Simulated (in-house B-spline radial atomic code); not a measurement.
**Binding energies in Tb**

NIST's tabulated ground configuration is [Xe] 4f9 6s2; each binding energy is the energy of the ion with one electron taken from that subshell, relaxed, less that of the parent. Method: Dirac-Kohn-Sham B3LYP, spherical fractional occupations, Fermi nucleus of rms radius 5.06 fm. Calculated with a radial B-spline atomic code at the basis-set limit. Energies include first-order Breit, QED and recoil terms.

Caution: exact exchange at fractional occupations of open shells leaves self-interaction of up to several eV.

```json
{"subshell": "1s", "X-ray name": "K", "binding energy (eV)": "52114.1", "-ε (eV)": "51899.1", "relaxation (eV)": "-416.3"}
{"subshell": "2s", "X-ray name": "L1", "binding energy (eV)": "8668.2", "-ε (eV)": "8625.0", "relaxation (eV)": "-69.2"}
{"subshell": "2p1/2", "X-ray name": "L2", "binding energy (eV)": "8258.3", "-ε (eV)": "8193.4", "relaxation (eV)": "-89.7"}
{"subshell": "2p3/2", "X-ray name": "L3", "binding energy (eV)": "7516.1", "-ε (eV)": "7446.3", "relaxation (eV)": "-86.4"}
{"subshell": "3s", "X-ray name": "M1", "binding energy (eV)": "1936.4", "-ε (eV)": "1924.0", "relaxation (eV)": "-17.3"}
{"subshell": "3p1/2", "X-ray name": "M2", "binding energy (eV)": "1750.4", "-ε (eV)": "1736.2", "relaxation (eV)": "-18.7"}
{"subshell": "3p3/2", "X-ray name": "M3", "binding energy (eV)": "1598", "-ε (eV)": "1581.4", "relaxation (eV)": "-19.4"}
{"subshell": "3d3/2", "X-ray name": "M4", "binding energy (eV)": "1280.4", "-ε (eV)": "1258.3", "relaxation (eV)": "-23.7"}
{"subshell": "3d5/2", "X-ray name": "M5", "binding energy (eV)": "1247.6", "-ε (eV)": "1224.6", "relaxation (eV)": "-24.0"}
{"subshell": "4s", "X-ray name": "N1", "binding energy (eV)": "392.3", "-ε (eV)": "386.5", "relaxation (eV)": "-6.9"}
{"subshell": "4p1/2", "X-ray name": "N2", "binding energy (eV)": "318.4", "-ε (eV)": "312.5", "relaxation (eV)": "-6.8"}
{"subshell": "4p3/2", "X-ray name": "N3", "binding energy (eV)": "285", "-ε (eV)": "277.9", "relaxation (eV)": "-7.6"}
{"subshell": "4d3/2", "X-ray name": "N4", "binding energy (eV)": "163", "-ε (eV)": "155.8", "relaxation (eV)": "-7.4"}
{"subshell": "4d5/2", "X-ray name": "N5", "binding energy (eV)": "157.1", "-ε (eV)": "149.5", "relaxation (eV)": "-7.7"}
{"subshell": "5s", "X-ray name": "O1", "binding energy (eV)": "54.88", "-ε (eV)": "50.03", "relaxation (eV)": "-5.00"}
{"subshell": "5p1/2", "X-ray name": "O2", "binding energy (eV)": "34.13", "-ε (eV)": "29.57", "relaxation (eV)": "-4.66"}
{"subshell": "5p3/2", "X-ray name": "O3", "binding energy (eV)": "29.89", "-ε (eV)": "25.09", "relaxation (eV)": "-4.84"}
{"subshell": "4f", "X-ray name": "N6,7", "binding energy (eV)": "10.56", "-ε (eV)": "3.56", "relaxation (eV)": "-6.89"}
{"subshell": "6s", "X-ray name": "P1", "binding energy (eV)": "6.43", "-ε (eV)": "4.14", "relaxation (eV)": "-2.29"}
```

Relaxation = -ε minus the binding energy without Breit, QED and recoil terms. With a density functional, K lines can miss by some tenths of a per cent, more in light atoms. For a density functional the relaxation so defined is negative, because -ε of a Kohn-Sham level is smaller than the binding energy.

Emission lines follow as differences of binding energies, with λ = 12398.42 eV·Å / E:

```csv
line,holes,energy (eV),wavelength (Å)
K-L3,1s → 2p3/2,44598.0,0.278
K-L2,1s → 2p1/2,43855.8,0.28271
K-M3,1s → 3p3/2,50516.1,0.24544
L3-M5,2p3/2 → 3d5/2,6268.5,1.9779
L2-M4,2p1/2 → 3d3/2,6977.9,1.7768
L1-M3,2s → 3p3/2,7070.2,1.7536
L3-M1,2p3/2 → 3s,5579.7,2.2221
L2-N4,2p1/2 → 4d3/2,8095.3,1.5316
```

Problem. What screening constant σ does Moseley's law, E = (3/4)·13.6057 eV·(Z - σ)², need for K-L3?

Solution. σ = -1.11.

Moseley's non-relativistic formula needs a falling, then negative, screening constant for heavy elements, because relativity binds the 1s electron more strongly than the formula allows.

Problem. What does it cost to remove both a 3d3/2 and a 5p3/2 electron?

Solution. 1322.8 eV, which is 12.56 eV more than the two single binding energies together.

Problem. What does it cost to remove both a 2p1/2 and a 3s electron?

Solution. 10263 eV, which is 68.69 eV more than the two single binding energies together.

Problem. What does it cost to remove both a 2p3/2 and a 3d5/2 electron?

Solution. 8839 eV, which is 75.17 eV more than the two single binding energies together.

Cost: 31 timed runs behind this took 2.3 to 3 s of wall time each (median 2.5 s), on one thread (processor not recorded).
